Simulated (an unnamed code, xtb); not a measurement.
**C3H3ClF2O: 7 structures ranked**

7 gas-phase structures of C3H3ClF2O, from a drawn sample of its isomers (lower ones may exist). Each was relaxed with GFN2-xTB; where two conformers were screened, the lower at r2SCAN-D4/def2-SVP is listed:

A. `F[C@@H](Cl)[C@@]1(F)CO1`, a singlet
B. `FC(F)(Cl)[C@@H]1CO1`, a singlet
C. `FC1(F)OC[C@@H]1Cl`, a singlet
D. `O=C(Cl)[C@H](F)CF`, a singlet
E. `O=CCC(F)(F)Cl`, a singlet
F. `CC(F)(F)C(=O)Cl`, a singlet
G. `C=C(Cl)OC(F)F`, a singlet

Q: Make a reasoned guess at their ranking by r2SCAN-D4/def2-SVP single-point energy.

A: Calculated order at r2SCAN-D4/def2-SVP: F (0.0), E (11.2), D (14.2), C (19.9), G (23.7), B (34.0), A (37.5) kcal/mol.

Energies above the lowest of each column, in kcal/mol; the last columns are at B3LYP/def2-SVP geometries and were run for some of them only (a dash: not run or not comparable):

```tsv
structure	GFN2-xTB	HF/STO-3G	r2SCAN-D4/def2-SVP	B3LYP/def2-SVP	CCSD(T)/def2-SVP + ΔMP2/def2-TZVPP
F	0.0	8.2	0.0	0.0	0.0
E	10.1	13.2	11.2	10.1	9.1
D	5.1	20.0	14.2	12.0	10.9
C	3.7	0.0	19.9	20.0	–
G	6.9	28.1	23.7	–	–
B	15.7	23.8	34.0	–	–
A	16.9	28.9	37.5	–	–
```

CCSD(T)/def2-SVP + ΔMP2/def2-TZVPP puts F lowest of those it was run on; HF/STO-3G picks C. Some further structures that were screened fall inside this span and aren't listed. Flexible structures stand in one conformer each, not always the lowest. Frequencies (GFN2-xTB) were run for D, E, F alone. ΔMP2 is the change of the MP2 energy from the smaller to the larger basis.

Over these structures GFN2-xTB departs from r2SCAN-D4/def2-SVP by 7.2 kcal/mol on average once a common shift is removed. The r2SCAN-D4/def2-SVP energy: about 2.1 s on a shared host (unnamed code).

Hardware used for the timed runs behind this: 2 threads of Intel Xeon at 2.7 GHz. The machines were shared, and the unnamed code was a development build.
